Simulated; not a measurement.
B₂C₄⁻, relaxed as a doublet with UKS r2SCAN-D4/def2-SVPD, starting from the r2SCAN-D4/def2-SVP geometry of the neutral singlet. Force threshold 0.02 eV/Å.

The relaxed charge -1 doublet is spin-contaminated (final ⟨S²⟩ up to 1.29, 0.75 for a pure state). The structure comes from a short search, and lower isomers may exist.

Start:

```tsv
atom	x (Å)	y (Å)	z (Å)
B1	-0.556	0.040	-0.461
B2	2.684	-0.217	2.251
C3	1.602	0.060	1.168
C4	-2.684	0.034	-2.082
C5	-1.655	0.039	-1.300
C6	0.609	0.044	0.424
```

Task: Estimate the energy that the relaxation releases and the steps that it takes.

Result: 19.8 kJ/mol, in 6 steps; 1.8 min on 4 threads of Arm Neoverse V2 on a shared host. No frequencies were taken in this run, so the end may be a saddle point.

Task: Does the start keep its bonding?

Result: By distances, no bond broke or formed. The bond that changes most is B2–C3, from 1.56 to 1.47 Å (atoms count from 1).

Task: Predict the relaxed structure.

Result: 
```xyz
6

B    -0.544    0.020   -0.434
B     2.705   -0.105    2.164
C     1.575   -0.032    1.233
C    -2.657    0.076   -2.100
C    -1.654    0.051   -1.311
C     0.575   -0.009    0.448
```
Bond lengths: 3 × B–C 1.42 to 1.47 Å; 2 × C–C 1.27 to 1.28 Å.
